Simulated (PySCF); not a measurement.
fluoromethane (CH3F), singlet, geometry from GFN2-xTB; PBE/def2-SVPD, IEF-PCM(acetonitrile) (PySCF).

The PySCF input:
```python
from pyscf import gto, scf, dft, solvent

mol = gto.Mole()
mol.atom = '''
    C    -0.613253    0.109706    0.058340
    F     0.723739   -0.129472   -0.068851
    H    -0.887410   -0.048861    1.101904
    H    -0.802105    1.141551   -0.239927
    H    -1.144622   -0.585684   -0.592360
'''
mol.basis = 'def2-svpd'
mol.charge = 0
mol.spin = 0
mol.verbose = 3
mol.build()

mf = dft.RKS(mol)
mf.xc = 'pbe'
mf = mf.PCM()
mf.with_solvent.method = 'IEF-PCM'
mf.with_solvent.eps = 35.688
mf.kernel()
mf.analyze()
```

What the program printed (banner, timings and long lists left out; the charges that `analyze()` heads "Mulliken" are taken in meta-Löwdin orthogonalised orbitals and are not plain Mulliken charges):

```
WARN: PCM is an experimental feature. It is still in testing.
Features and APIs may be changed in the future.

converged SCF energy = -139.493538905363
**** MO energy ****
MO #1   energy= -24.2633922606084  occ= 2
MO #2   energy= -9.95846488826616  occ= 2
MO #3   energy= -1.08954419347412  occ= 2
MO #4   energy= -0.620960803756509 occ= 2
MO #5   energy= -0.445396923482568 occ= 2
MO #6   energy= -0.430827274656223 occ= 2
MO #7   energy= -0.430826323472804 occ= 2
MO #8   energy= -0.294070000705098 occ= 2
MO #9   energy= -0.294069201455073 occ= 2
MO #10  energy= 0.0137501486612259 occ= 0
MO #11  energy= 0.0442572748770336 occ= 0
MO #12  energy= 0.0884352067224019 occ= 0
MO #13  energy= 0.0884357537966315 occ= 0
MO #14  energy= 0.11770163441878   occ= 0
MO #15  energy= 0.13465160004191   occ= 0
MO #16  energy= 0.134654456734128  occ= 0
MO #17  energy= 0.166206988746695  occ= 0
 ** Mulliken atomic charges  **
charge of    0C =     -0.02910
charge of    1F =     -0.31317
charge of    2H =      0.11409
charge of    3H =      0.11409
charge of    4H =      0.11409
Dipole moment(X, Y, Z, Debye): -1.98047,  0.35430,  0.18840
```
